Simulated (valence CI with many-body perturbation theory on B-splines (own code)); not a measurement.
**E1 line list for Cf⁶⁷⁺**

Computed by valence CI with perturbative core correlation (CI+MBPT): three valence electrons over a frozen Dirac-Fock core [Ar] 3d10, radial functions for each j: 11 s, 11 p, 9 d, 7 f, 5 g, 2 h, 1 i, with the one-electron correlation potential Σ1, the two-electron term Σ2, the three-electron term Σ3, Breit, model QED; selected CI, second order for the rest (own B-spline code, finite nucleus).

No measured spectrum was set against this ion. As an estimate, large intervals hold to a few tenths of a per cent, small ones and those within an open d or f shell to about a per cent.

Lines 201 to 250 of 280 in falling wavelength, among levels below 1602.6 eV, chosen from the strongest by gf and those to the six lowest levels. Wavelengths and rates use the calculated energies. Electric multipoles are in the length gauge, E1 and E2 with the static RPA response of the core. Weak lines are less certain than strong ones. Lines between different terms over intervals too small for the method are left out, as are lines whose strength nearly cancels. The highest levels of a list are the least certain.

Levels are named by their leading jj configuration (3d3/2^4 stands for four electrons in 3d with j = 3/2), which in mixed levels can hold well under half, so a name can repeat and another be missing. Letters in brackets count levels of one name in rising energy.

| λ vac (Å) | Upper | Lower | A (s⁻¹) | S (a.u.) |
| --- | --- | --- | --- | --- |
| 17.79 | (4s 4d3/2^2) J=3/2 | (4s 4p1/2 4d3/2) J=5/2 | 6.49e+11 | 7.22e-03 |
| 17.79 | (4s 4p1/2 4d3/2) J=1/2 | (4s 4p1/2^2) J=1/2 | 1.03e+13 | 5.75e-02 |
| 17.78 | (4s 4d3/2^2) J=1/2 | (4s 4p1/2 4d3/2) J=1/2 | 6.68e+12 | 3.71e-02 |
| 17.78 | (4p1/2 4p3/2 4d3/2) J=1/2 [b] | (4p1/2^2 4p3/2) J=3/2 | 8.94e+12 | 4.96e-02 |
| 17.73 | (4s 4p3/2 4d3/2) J=3/2 [a] | (4s 4p1/2 4p3/2) J=3/2 [a] | 6.71e+12 | 7.38e-02 |
| 17.73 | (4s^2 4d3/2) J=3/2 | (4s^2 4p1/2) J=1/2 | 1.11e+13 | 1.23e-01 |
| 17.72 | (4s 4p3/2 4d3/2) J=1/2 [a] | (4s 4p1/2 4p3/2) J=3/2 [a] | 7.18e+12 | 3.95e-02 |
| 17.72 | (4s 4p3/2 4d3/2) J=1/2 [b] | (4s 4p1/2 4p3/2) J=1/2 | 8.37e+12 | 4.60e-02 |
| 17.71 | (4s 4p3/2 4d3/2) J=5/2 [a] | (4s 4p1/2 4p3/2) J=3/2 [a] | 3.57e+12 | 5.88e-02 |
| 17.69 | (4s 4p3/2 4d3/2) J=5/2 [b] | (4s 4p1/2 4p3/2) J=3/2 [b] | 6.17e+12 | 1.01e-01 |
| 17.69 | (4s 4p1/2 4d3/2) J=3/2 [b] | (4s 4p1/2^2) J=1/2 | 1.24e+13 | 1.36e-01 |
| 17.65 | (4s 4p3/2 4d3/2) J=1/2 [b] | (4s 4p1/2 4p3/2) J=3/2 [b] | 5.79e+11 | 3.14e-03 |
| 17.55 | (4s 4d3/2^2) J=5/2 | (4s 4p1/2 4d3/2) J=5/2 | 7.25e+12 | 1.16e-01 |
| 17.47 | (4s 4d3/2^2) J=3/2 | (4s 4p1/2 4d3/2) J=3/2 [a] | 7.86e+12 | 8.28e-02 |
| 17.45 | (4s 4p3/2 4d3/2) J=3/2 [b] | (4s 4p1/2 4p3/2) J=5/2 | 2.54e+10 | 2.66e-04 |
| 17.38 | (4p1/2 4p3/2 4d5/2) J=5/2 [a] | (4s 4p1/2 4d3/2) J=5/2 | 7.54e+11 | 1.17e-02 |
| 17.27 | (4s 4p3/2 4d3/2) J=5/2 [b] | (4s 4p1/2 4p3/2) J=5/2 | 2.90e+11 | 4.43e-03 |
| 17.13 | (4s 4p3/2 4d3/2) J=3/2 [b] | (4s 4p1/2 4p3/2) J=3/2 [a] | 8.68e+10 | 8.61e-04 |
| 16.96 | (4s 4p3/2 4d3/2) J=5/2 [b] | (4s 4p1/2 4p3/2) J=3/2 [a] | 3.07e+09 | 4.43e-05 |
| 16.92 | (4s 4p3/2 4d3/2) J=1/2 [b] | (4s 4p1/2 4p3/2) J=3/2 [a] | 1.69e+08 | 8.07e-07 |
| 16.78 | (4s 4p1/2 4f5/2) J=5/2 [a] | (4s^2 4p3/2) J=3/2 | 4.10e+08 | 5.74e-06 |
| 16.48 | (4p1/2^2 4f5/2) J=5/2 | (4s 4p1/2 4p3/2) J=3/2 [b] | 4.02e+09 | 5.33e-05 |
| 16.39 | (4s 4p1/2 4f5/2) J=5/2 [b] | (4s^2 4p3/2) J=3/2 | 3.38e+09 | 4.40e-05 |
| 16.37 | (4s 4p1/2 4f5/2) J=3/2 | (4s^2 4p3/2) J=3/2 | 1.64e+10 | 1.42e-04 |
| 16.35 | (4s 4p3/2 4d5/2) J=5/2 [a] | (4s 4p1/2 4p3/2) J=3/2 [b] | 3.94e+10 | 5.10e-04 |
| 16.14 | (4s 4p3/2 4d5/2) J=3/2 [a] | (4s 4p1/2 4p3/2) J=3/2 [b] | 1.22e+11 | 1.02e-03 |
| 16.11 | (4p1/2^2 4f5/2) J=5/2 | (4s 4p1/2 4p3/2) J=5/2 | 3.78e+09 | 4.69e-05 |
| 15.99 | (4s 4p3/2 4d5/2) J=5/2 [a] | (4s 4p1/2 4p3/2) J=5/2 | 8.45e+10 | 1.02e-03 |
| 15.84 | (4p1/2^2 4f5/2) J=5/2 | (4s 4p1/2 4p3/2) J=3/2 [a] | 1.44e+08 | 1.70e-06 |
| 15.83 | (4s 4p3/2 4d5/2) J=7/2 [a] | (4s 4p1/2 4p3/2) J=5/2 | 2.51e+11 | 3.93e-03 |
| 15.80 | (4s 4p3/2 4d5/2) J=1/2 | (4s 4p1/2 4p3/2) J=3/2 [b] | 1.61e+11 | 6.26e-04 |
| 15.79 | (4s 4p3/2 4d5/2) J=3/2 [a] | (4s 4p1/2 4p3/2) J=5/2 | 1.96e+09 | 1.53e-05 |
| 15.76 | (4s 4p1/2 4f7/2) J=5/2 | (4s^2 4p3/2) J=3/2 | 3.87e+08 | 4.48e-06 |
| 15.75 | (4s 4p1/2 4d5/2) J=3/2 | (4s 4p1/2^2) J=1/2 | 4.28e+11 | 3.30e-03 |
| 15.72 | (4s 4p3/2 4d5/2) J=5/2 [a] | (4s 4p1/2 4p3/2) J=3/2 [a] | 6.61e+08 | 7.60e-06 |
| 15.69 | (4s 4p3/2 4d5/2) J=3/2 [b] | (4s 4p1/2 4p3/2) J=3/2 [b] | 1.86e+08 | 1.42e-06 |
| 15.60 | (4s 4p3/2 4d5/2) J=5/2 [b] | (4s 4p1/2 4p3/2) J=3/2 [b] | 6.11e+10 | 6.86e-04 |
| 15.59 | (4s 4p3/2 4d5/2) J=7/2 [b] | (4s 4p1/2 4p3/2) J=5/2 | 2.42e+10 | 3.62e-04 |
| 15.53 | (4s 4p3/2 4d5/2) J=3/2 [a] | (4s 4p1/2 4p3/2) J=3/2 [a] | 5.34e+10 | 3.95e-04 |
| 15.49 | (4p1/2^2 4f7/2) J=7/2 | (4s 4p1/2 4p3/2) J=5/2 | 6.50e+08 | 9.54e-06 |
| 15.36 | (4s 4p3/2 4d5/2) J=3/2 [b] | (4s 4p1/2 4p3/2) J=5/2 | 4.39e+10 | 3.14e-04 |
| 15.27 | (4s 4p3/2 4d5/2) J=5/2 [b] | (4s 4p1/2 4p3/2) J=5/2 | 4.97e+10 | 5.24e-04 |
| 15.22 | (4s 4p3/2 4d5/2) J=1/2 | (4s 4p1/2 4p3/2) J=3/2 [a] | 4.35e+09 | 1.51e-05 |
| 15.11 | (4s 4p3/2 4d5/2) J=3/2 [b] | (4s 4p1/2 4p3/2) J=3/2 [a] | 8.75e+09 | 5.95e-05 |
| 15.02 | (4s 4p3/2 4d5/2) J=5/2 [b] | (4s 4p1/2 4p3/2) J=3/2 [a] | 3.83e+10 | 3.85e-04 |
| 12.32 | (4p1/2 4p3/2 4d3/2) J=5/2 [a] | (4s^2 4p3/2) J=3/2 | 1.39e+08 | 7.69e-07 |
| 12.27 | (4p1/2 4p3/2 4d3/2) J=3/2 [a] | (4s^2 4p3/2) J=3/2 | 1.48e+08 | 5.40e-07 |
| 12.27 | (4p1/2 4p3/2 4d3/2) J=1/2 [a] | (4s^2 4p3/2) J=3/2 | 1.36e+07 | 2.48e-08 |
| 12.13 | (4p1/2^2 4d3/2) J=3/2 | (4s^2 4p1/2) J=1/2 | 2.81e+09 | 9.89e-06 |
| 11.97 | (4p1/2 4p3/2 4d3/2) J=3/2 [b] | (4s^2 4p3/2) J=3/2 | 3.33e+09 | 1.13e-05 |

The run behind this took 1.7 min of wall time on one thread of Arm Neoverse V2. The host was shared with other jobs.
